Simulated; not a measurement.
Born–Oppenheimer molecular dynamics of CH4F3Si (9 atoms, charge 0, multiplicity 2). It starts at the highest image of a converged band. Of that band: A vibrational analysis at the climbing image gives one clearly imaginary mode, 818i cm⁻¹, and a faint second one (40i cm⁻¹) that may be numerical noise or a soft torsion: probably a first-order saddle point.

Theory: UKS PBE0-D4/6-31G*.

* ensemble: NVE (velocity Verlet)
* time step: 0.5 fs
* steps asked: 200
* starting velocities drawn for: 100 K
* seed: 2600

First frame:

```xyz
9
Properties=species:S:1:pos:R:3
Si 0.000 0.000 -0.028
H 0.000 0.000 1.578
H 1.408 0.002 -0.510
H -0.705 1.219 -0.510
H -0.702 -1.220 -0.510
C 0.000 0.000 3.194
F -0.679 -1.055 3.616
F 1.253 -0.061 3.616
F -0.574 1.115 3.616
```

(1) What does the run give?

(2) What happens to the structure?

(3) How do temperature and energy run in time?

Answers

(1) All steps were run.

```json
{
 "steps done": "200",
 "time covered": "100 fs",
 "mean temperature over the second half": "498 K",
 "spread of the potential energy over the second half": "29.6 meV per atom",
 "mean potential energy of the second half above the start": "-40.2 meV per atom"
}
```

The conserved energy stayed within 1.5 meV per atom of its start (net change -1.4 meV per atom), so the integration is sound. The kinetic energy rose, since the run started high on the potential surface and went downhill. It ends in pieces (CHF3 + H3Si), so much of that is their flight and rotation, not heat. A run of 0.1 ps of so small a system gives no equilibrium averages.

(2) Between its relaxed ends the band would form H2–C6 and break Si1–H2. These pairs go: H2–C6 1.62 → 1.05 Å, Si1–H2 1.61 → 2.62 Å. In the last frame they stand as after the step (other bonds may differ from the relaxed reactants and products). These pairs come and go: their bonding changes 12 times, last at 94 of 100 fs, so the outcome isn't settled. It ends as CHF3 + H3Si. Pairs count as bonded within 1.25 times the sum of covalent radii (0.12 Å more for H–H). Another seed would give other details.

(3) 
| time (fs) | T (K) | potential energy less start (eV) | conserved less start (meV/atom) |
| --- | --- | --- | --- |
| 0 | 100 | 0.000 | 0.00 |
| 5 | 75 | 0.023 | 0.02 |
| 10 | 70 | 0.028 | 0.01 |
| 15 | 86 | 0.013 | 0.00 |
| 20 | 186 | -0.077 | 0.09 |
| 25 | 432 | -0.305 | -0.60 |
| 30 | 479 | -0.343 | 0.05 |
| 35 | 110 | -0.008 | 0.04 |
| 40 | 749 | -0.591 | -0.43 |
| 45 | 790 | -0.632 | -0.86 |
| 50 | 130 | -0.026 | 0.04 |
| 55 | 626 | -0.477 | -0.05 |
| 60 | 795 | -0.641 | -1.33 |
| 65 | 147 | -0.042 | 0.08 |
| 70 | 872 | -0.704 | -0.58 |
| 75 | 930 | -0.758 | -0.88 |
| 80 | 173 | -0.065 | 0.12 |
| 85 | 516 | -0.382 | -0.58 |
| 90 | 469 | -0.333 | 0.09 |
| 95 | 782 | -0.619 | -0.22 |
| 100 | 970 | -0.800 | -1.45 |

Time of the run: 10 min on 2 threads of Arm Neoverse V1 (shared host), peak memory 0.24 GiB.
